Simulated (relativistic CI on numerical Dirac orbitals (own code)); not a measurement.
Cf47+: q coefficients and field-shift factors

Calculated at this level of theory: Dirac-Coulomb-Breit CI, orbitals from a KLI potential per configuration, derivatives by finite differences, unscaled Slater integrals, QED left out (own radial code, finite nucleus).

Configurations in the expansion (outside the closed core [Ar] 3d10 4p6 4d10): 4s²4f⁵, 4s²4f⁴5s, 4s²4f³5s², 4s4f⁴5s², 4f⁵5s². Levels of other configurations are missing.

With x = (α/α₀)² − 1 an excitation energy changes as ω = ω₀ + qx; K = 2q/ω₀ is the relative enhancement. Terms are leading LS components, so labels can repeat. The field-shift factor is F = δν/δ⟨r²⟩ for the transition from the lowest level.

Lowest level 4s²4f⁵ ⁴G°5/2.

| Level | ω₀ (cm⁻¹) | q (cm⁻¹) | K | F (GHz/fm²) |
| --- | --- | --- | --- | --- |
| 4s²4f⁵ ⁶H°7/2 | 123885 | 151200 | 2.44 | 21.7 |
| 4s²4f⁵ ⁶H°5/2 | 137294 | 148100 | 2.16 | 21.7 |
| 4s²4f⁵ ⁴F°3/2 | 144621 | 148200 | 2.05 | 21.9 |
| 4s²4f⁵ ⁶F°1/2 | 160118 | 155200 | 1.94 | 23.3 |
| 4s²4f⁵ ²L°15/2 | 168056 | 137900 | 1.64 | 21.8 |
| 4s²4f⁵ ⁶H°9/2 | 171946 | 162900 | 1.89 | 24.7 |
| 4s²4f⁵ ⁴I°11/2 | 185910 | 154500 | 1.66 | 24.2 |
| 4s²4f⁵ ⁴L°13/2 | 191664 | 152300 | 1.59 | 24.2 |
| 4s²4f⁵ ⁶F°7/2 | 201226 | 178300 | 1.77 | 27.3 |
| 4s²4f⁵ ⁴G°9/2 | 225178 | 175900 | 1.56 | 27.8 |
| 4s²4f⁵ ⁴P°5/2 | 245242 | 171100 | 1.4 | 27.8 |
| 4s²4f⁵ ⁴G°11/2 | 252749 | 178600 | 1.41 | 29.1 |
| 4s²4f⁵ ⁴P°3/2 | 269392 | 157500 | 1.17 | 26.9 |
| 4s²4f⁵ ⁶H°9/2 | 284666 | 279000 | 1.96 | 41.8 |
| 4s²4f⁵ ⁶F°5/2 | 290675 | 294000 | 2.02 | 43.7 |
| 4s²4f⁵ ⁴M°15/2 | 296616 | 293000 | 1.98 | 44.1 |
| 4s²4f⁵ ⁶H°11/2 | 301119 | 296800 | 1.97 | 44.5 |
| 4s²4f⁵ ⁴F°3/2 | 301167 | 297400 | 1.97 | 44.4 |
| 4s²4f⁵ ⁶H°13/2 | 307150 | 300300 | 1.96 | 45.2 |
| 4s²4f⁵ ²P°1/2 | 308591 | 285900 | 1.85 | 43.2 |
| 4s²4f⁵ ²G°7/2 | 310158 | 268000 | 1.73 | 41.2 |
| 4s²4f⁵ ⁴M°17/2 | 313461 | 285900 | 1.82 | 43.8 |
| 4s²4f⁵ ⁴G°7/2 | 328877 | 298000 | 1.81 | 45.4 |

At this charge energies of transitions that change n are usually good to better than 1 %, and those within a shell (Δn = 0) to a few per cent.
